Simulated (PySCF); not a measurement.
## Spin states and ions at one geometry of [Tl(CN)2]+

PySCF 2.14.0, RKS BP86, Tl def2-SVP with ECP60, C def2-SVP, N def2-SVP; non-relativistic Hamiltonian with scalar-relativistic core potentials where named; density fitting; no spin-orbit coupling; singlets restricted, open shells unrestricted. The geometry is relaxed for charge +1, singlet, vacuum:

```xyz
5

Tl    0.0000    0.0000    0.6819
C     2.0531    0.0000    0.6830
N     3.2298    0.0000    0.6862
C    -2.0531    0.0000    0.6830
N    -3.2298    0.0000    0.6862
```

Energies count from the relaxed state; an electron taken off or put on is at rest in vacuum. Charges and spins are Mulliken's.

| state | energy (eV) | spin squared | charge on Tl1 (e) | spin on Tl1 (e) | dipole about the centre of mass (D) |
| --- | --- | --- | --- | --- | --- |
| charge +1, singlet, vacuum | 0.00 | 0.00 | 0.73 | 0.00 | 0.01 |
| charge +1, triplet, vacuum | 4.91 | 2.00 | 0.59 | 0.50 | 0.16 |
| charge +2, doublet, vacuum | 17.39 | 0.76 | 0.93 | 0.02 | 0.02 |

Q: What does the state charge 0, doublet, vacuum give?

A: energy (eV) -7.07, spin squared 0.75, charge on Tl1 (e) 0.11, spin on Tl1 (e) 0.76, dipole about the centre of mass (D) 0.01.

With an electron taken off (doublet) the charges change, summed by element, by Tl +0.20 e, C +0.37 e, N +0.43 e. The vertical ionisation energy is 17.39 eV, against −ε(HOMO) = 14.30 eV of the relaxed state. The level lies 3.1 eV too high, as is usual for semilocal functionals and global hybrids, which keep a self-interaction error.

With an electron put on (doublet) the charges change, summed by element, by Tl -0.61 e, C -0.08 e, N -0.31 e. The vertical electron affinity is 7.07 eV, against −ε(LUMO) = 9.73 eV of the relaxed state.

Open shells may have lower solutions than those found. Hard to converge, so the more doubtful: charge +1, triplet, vacuum; charge +2, doublet, vacuum.

Run times: 5 timed runs behind this (inputs of 5 atoms) took 2.1 to 32 s of wall time each (median 20 s), on 2 threads of Arm Neoverse V1. The hosts were shared with other jobs, which can slow a run.
